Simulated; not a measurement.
Reactions of `CO[Si](O)(F)Cl`.

Program: an electronic-structure code. Geometries: PBE0-D4/def2-TZVP. ΔE: electronic, gas phase. CCSD(T)/CBS adds triple-zeta CCSD(T) − MP2 to the extrapolated MP2 energy (def2 sets, frozen cores). This one scheme is used for every species, atoms too. For atomizations the MP2-based limit and the directly extrapolated one differ by several kJ/mol either way, and by 10 to 25 for some Ge, Se and Sn compounds, so smaller differences from it don't rank the levels. Functionals use def2-TZVPP. No spin–orbit coupling; open shells (•) take unrestricted orbitals. Spin–orbit coupling would lower the free atoms: a little for C, Cl, F, O, Si. Bonds to Br are less sure, by a few kJ/mol each and by 10 to 20 or more in all where they break to atoms, as the def2 sets lack core-valence functions. Scalar relativity is left out up to krypton. Each species was taken in one conformer, which may not be the lowest.

| reaction | PBE-D4 (eV) |
| --- | --- |
| `CO[Si](O)(F)Cl` → C• + Cl• + F• + 4 H• + 2 O• + Si• | 42.66 |
| `CO[Si](O)(F)Cl` → `CO[Si]Cl` + `OF` | 7.79 |
| `CO[Si](O)(F)Cl` → Cl• + `CO[Si](O)F`• | 5.07 |
| `CO[Si](O)(F)Cl` + CH₃NH₂ → `CN[Si](O)(F)Cl` + CH₃OH | 0.36 |
| `CO[Si](O)(F)Cl` + H₂ → `CO[SiH](O)Cl` + H–F | 1.26 |
| `CO[Si](O)(F)Cl` + HBr → `CO[Si](O)(Cl)Br` + H–F | 0.45 |
| `CO[Si](O)(F)Cl` + `C=CBCl` → `C/C=C\BCl` + `O[Si](O)(F)Cl` | -0.72 |
| `CO[Si](O)(F)Cl` + NH₃ → `N[Si](O)(F)Cl` + CH₃OH | 0.39 |
| `CO[Si](O)(F)Cl` + CH₃NH₂ → `CN[Si](F)(Cl)OC` + H₂O | 0.34 |
| `CO[Si](O)(F)Cl` + `NBOCF` → `CNBOCF` + `O[Si](O)(F)Cl` | -0.17 |

Question: Give the CCSD(T)/CBS values in the same order. (Best estimate.)

Answer: The calculation gave: 42.27, 8.54, 5.27, 0.41, 1.33, 0.52, -0.68, 0.45, 0.36, -0.18 eV.

Largest T1 diagnostic: 0.014, for `CO[Si]Cl`.

Wall times of runs on species here (2 to 14 atoms): PBE-D4/def2-TZVPP single point (21 runs), 0.1 to 14 s each on 2 to 4 threads, plus one NVIDIA H100 GPU for 2 of the runs; PBE0-D4/def2-TZVP vibrational analysis (13 runs), 0.15 s to 3.1 min each on 2 to 4 threads. They ran on various AMD EPYC, Arm Neoverse and Intel Xeon processors (where recorded). Some hosts and some GPUs were shared with other jobs. The program was a development build.
